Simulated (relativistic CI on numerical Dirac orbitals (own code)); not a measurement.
**Calculated levels, Rg XLVIII**

Method of calculation: Dirac-Coulomb-Breit CI, separate exchange-only KLI orbitals for each configuration, model QED, unscaled Slater integrals (own radial code, finite nucleus).

CI space (outside the closed core [Kr] 4d10): 4f14 5s2 5p2, 4f14 5s2 5p 5d, 4f14 5s 5p3, 4f14 5s2 5d2, 4f14 5p4, 4f14 5s2 5p 5f, 4f14 5s 5p2 5d, 4f14 5s2 5p 5g, 4f14 5s2 5f2, 4f14 5s 5p2 5f, 4f14 5p2 5d2, 4f12 5s2 5p4, 4f14 5s2 5d 5f, 4f14 5s 5p2 5g, 4f14 5s2 5p 6s, 4f14 5s 5p 5d2. Levels of other configurations are missing.

The lowest level is 4f14 5s2 5p2 3P_0, with 68 % of that term; Hund's rules for 4f14 5s2 5p2 give 3P with J = 0, in agreement.

```tsv
No.	Configuration	Term	J	E (eV)	%	Next component (%)	Landé g	jj configuration (%)
1	4f14 5s2 5p2	3P	0	0.000	68	32 1S		5p1/2^2 (100)
2	4f14 5s2 5p2	3P	1	249.977	100		1.496	5p1/2 5p3/2 (100)
3	4f14 5s2 5p2	1D	2	253.518	65	34 3P	1.166	5p1/2 5p3/2 (100)
4	4f14 5s 5p3	3P°	2	360.162	48	25 5S°	1.517	5s 5p3/2 (99)
5	4f14 5s 5p3	3D°	1	373.346	30	30 1P°	1.123	5s 5p3/2 (97)
6	4f14 5s2 5p 5d	3F°	2	416.659	75	20 1D°	0.758	5p1/2 5d3/2 (100)
7	4f14 5s2 5p 5d	3D°	1	432.020	50	30 1P°	0.840	5p1/2 5d3/2 (97)
8	4f14 5s2 5p 5d	3P°	2	468.170	47	34 3D°	1.289	5p1/2 5d5/2 (99)
9	4f14 5s2 5p 5d	3F°	3	468.800	49	29 1F°	1.109	5p1/2 5d5/2 (99)
10	4f14 5s2 5p2	3P	2	506.448	65	34 1D	1.324	5p3/2^2 (99)
11	4f14 5s2 5p2	1S	0	514.640	67	32 3P		5p3/2^2 (99)
12	4f14 5s 5p2 5d	3D	1	527.954	47	36 5F	0.469	5s 5p1/2^2 5d3/2 (100)
13	4f14 5s 5p2 5d	3D	2	531.306	30	16 5F	1.121	5s 5p1/2^2 5d3/2 (99)
14	4f14 5s 5p2 5d	3D	3	577.204	37	18 5D	1.340	5s 5p1/2^2 5d5/2 (99)
15	4f14 5s 5p2 5d	3F	2	583.858	26	25 3D	1.040	5s 5p1/2^2 5d5/2 (98)
16	4f14 5s 5p3	3D°	2	605.186	50	47 5S°	1.556	5s 5p1/2 5p3/2^2 (99)
17	4f14 5s 5p3	3D°	3	614.160	98	1 4f14 5s2 5p 5d 3D°	1.325	5s 5p1/2 5p3/2^2 (98)
18	4f14 5s 5p3	3P°	0	618.335	97	2 4f14 5s2 5p 5d 3P°		5s 5p1/2 5p3/2^2 (97)
19	4f14 5s 5p3	3P°	1	626.688	48	21 1P°	1.311	5s 5p1/2 5p3/2^2 (98)
20	4f14 5s 5p3	1D°	2	627.601	73	15 3D°	1.091	5s 5p1/2 5p3/2^2 (96)
21	4f14 5s 5p3	3S°	1	628.194	40	29 3D°	1.340	5s 5p1/2 5p3/2^2 (99)
22	4f14 5s2 5p 5f	3G	3	669.769	73	19 1F	0.820	5p1/2 5f5/2 (99)
23	4f14 5s2 5p 5f	3F	2	675.614	45	31 1D	0.882	5p1/2 5f5/2 (99)
24	4f14 5s2 5p 5d	3D°	2	680.033	50	22 1D°	1.050	5p3/2 5d3/2 (95)
25	4f14 5s2 5p 5d	3P°	0	681.824	97	2 4f14 5s 5p3 3P°		5p3/2 5d3/2 (97)
26	4f14 5s2 5p 5d	3F°	3	682.178	50	36 1F°	1.084	5p3/2 5d3/2 (98)
27	4f14 5s2 5p 5d	3P°	1	682.241	56	37 3D°	1.099	5p3/2 5d3/2 (97)
28	4f14 5s2 5p 5f	3G	4	685.819	43	31 1G	1.081	5p1/2 5f7/2 (99)
29	4f14 5s2 5p 5f	3D	3	685.851	53	29 3F	1.200	5p1/2 5f7/2 (98)
30	4f14 5s2 5p 5d	3F°	4	714.538	100		1.246	5p3/2 5d5/2 (100)
31	4f14 5s2 5p 5d	3P°	2	720.105	44	42 1D°	1.231	5p3/2 5d5/2 (98)
32	4f14 5s2 5p 5d	3D°	3	730.932	63	35 1F°	1.212	5p3/2 5d5/2 (97)
33	4f14 5s2 5p 5d	1P°	1	733.465	63	25 3P°	1.069	5p3/2 5d5/2 (98)
34	4f14 5p4	3P	2	736.685	61	30 1D	1.315	5p3/2^2 (91)
35	4f14 5p4	1S	0	744.128	59	32 3P		5p3/2^2 (91)
36	4f14 5s 5p2 5d	5D	0	768.692	82	15 3P		5s 5p1/2 5p3/2 5d3/2 (97)
37	4f14 5s 5p2 5d	5D	1	769.285	50	23 5F	1.126	5s 5p1/2 5p3/2 5d3/2 (99)
38	4f14 5s 5p2 5d	5F	2	769.498	44	23 3F	1.074	5s 5p1/2 5p3/2 5d3/2 (97)
39	4f14 5s 5p2 5d	5F	3	772.492	43	35 3F	1.127	5s 5p1/2 5p3/2 5d3/2 (98)
40	4f14 5s 5p2 5d	3G	4	780.355	32	28 3F	1.158	5s 5p1/2 5p3/2 5d3/2 (96)
41	4f14 5s 5p2 5f	3F°	2	781.808	45	33 5G°	0.647	5s 5p1/2^2 5f5/2 (99)
42	4f14 5s 5p2 5f	3F°	3	783.161	30	15 5G°	1.065	5s 5p1/2^2 5f5/2 (96)
43	4f14 5s 5p2 5d	3F	2	786.439	63	13 3P	0.943	5s 5p1/2 5p3/2 5d3/2 (96)
44	4f14 5s 5p2 5d	3D	3	788.262	29	21 1F	1.206	5s 5p1/2 5p3/2 5d3/2 (97)
45	4f14 5s 5p2 5d	3P	1	789.238	20	18 3D	1.314	5s 5p1/2 5p3/2 5d3/2 (98)
```

Energies count from the lowest computed level; ° marks odd parity. Filled j subshells are mostly left out of the jj labels.

The mean weight of the leading LS term, summed over parents, in these 45 levels is 56 %, and that of the leading jj configuration (from the same eigenvectors) 98 %, so jj coupling describes them better and the LS labels are nominal.

At this charge energies of transitions that change n are usually good to better than 1 %, and those within a shell (Δn = 0) to a few per cent.

LS names give the leading component of a level, which can be under half, so a name can repeat, a term be missing and a line seem to break the LS rules.

Time and hardware: the run behind this needed 0.95 s of wall time on one thread (processor not recorded).
